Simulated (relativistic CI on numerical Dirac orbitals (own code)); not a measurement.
Calculated at this level of theory: Dirac-Coulomb-Breit CI, KLI orbitals optimised for each configuration, model QED, unscaled Slater integrals (own radial code, finite nucleus).

Configurations in the expansion (outside the closed core [Kr] 4d10): 4f14.5s2.5p6, 4f14.5s2.5p5.5d, 4f14.5s.5p6.5d, 4f14.5s2.5p5.5f, 4f14.5s.5p6.5f, 4f14.5s2.5p5.5g, 4f14.5s2.5p5.6s, 4f14.5s.5p6.5g, 4f14.5s2.5p5.6p, 4f13.5s2.5p6.5d, 4f14.5s2.5p5.6d, 4f14.5s.5p6.6s, 4f14.5s.5p6.6p, 4f14.5s2.5p5.7s, 4f13.5s2.5p6.6s, 4f14.5s2.5p5.6f, 4f14.5s2.5p5.7p, 4f14.5p6.5d2, 4f14.5p5.5d3, 4f14.5p5.5d2.5f, 4f14.5p5.5d2.5g, 4f14.5p5.5d2.6s, 4f14.5p6.5f2, 4f14.5p5.5d.5f2, 4f14.5p5.5f3, 4f14.5p5.5f2.5g, 4f14.5p5.5f2.6s. Double excitations out of closed p, d and f shells are left out; levels of such configurations are missing from the list, as are those of other unlisted configurations, and high levels can miss mixing partners. These lack a partner that the ground configuration has and come out too high: 4f14.5s2.5p5.6p, 4f13.5s2.5p6.5d, 4f14.5s2.5p5.6d, 4f14.5s2.5p5.7s, 4f13.5s2.5p6.6s.

At this charge energies of transitions that change n are usually good to better than 1 %, and those within a shell (Δn = 0) to a few per cent.

Outline of the computed level scheme of Rn XIX. Lowest level of each configuration: 4f14.5s2.5p6 1S_0 at 0.000 eV; 4f14.5s2.5p5.5d 3P°_0 at 77.239 eV; 4f14.5s2.5p5.6s 3P°_2 at 170.669 eV; 4f14.5s.5p6.5d 3D_1 at 174.231 eV; 4f14.5s2.5p5.5f 3G_4 at 187.265 eV; 4f14.5s2.5p5.6p 3P_1 at 193.690 eV; 4f13.5s2.5p6.5d 3P°_2 at 213.539 eV.

Some strong electric-dipole decays among the lowest 45 levels: 4f14.5s2.5p5.5d 1P°_1 → 4f14.5s2.5p6 1S_0 (1.3e+12 s⁻¹); 4f14.5s2.5p5.5f 3D_1 → 4f14.5s2.5p5.5d 3P°_1 (4.1e+11 s⁻¹); 4f14.5s2.5p5.5f 3G_4 → 4f14.5s2.5p5.5d 3F°_3 (4.0e+11 s⁻¹); 4f14.5s2.5p5.5f 3G_5 → 4f14.5s2.5p5.5d 3F°_4 (3.9e+11 s⁻¹); 4f14.5s2.5p5.6s 1P°_1 → 4f14.5s2.5p6 1S_0 (3.8e+11 s⁻¹); 4f14.5s2.5p5.5f 3D_1 → 4f14.5s2.5p5.5d 3P°_0 (3.6e+11 s⁻¹); 4f14.5s2.5p5.5f 3F_4 → 4f14.5s2.5p5.5d 3D°_3 (3.6e+11 s⁻¹); 4f14.5s2.5p5.5d 3D°_1 → 4f14.5s2.5p6 1S_0 (3.5e+11 s⁻¹).

LS names give the leading component of a level, which can be under half, so a name can repeat, a term be missing and a line seem to break the LS rules.

Cost: the run behind this needed 7 s of wall time on one thread of Arm Neoverse N1. The host was shared with other jobs, which can slow a run.
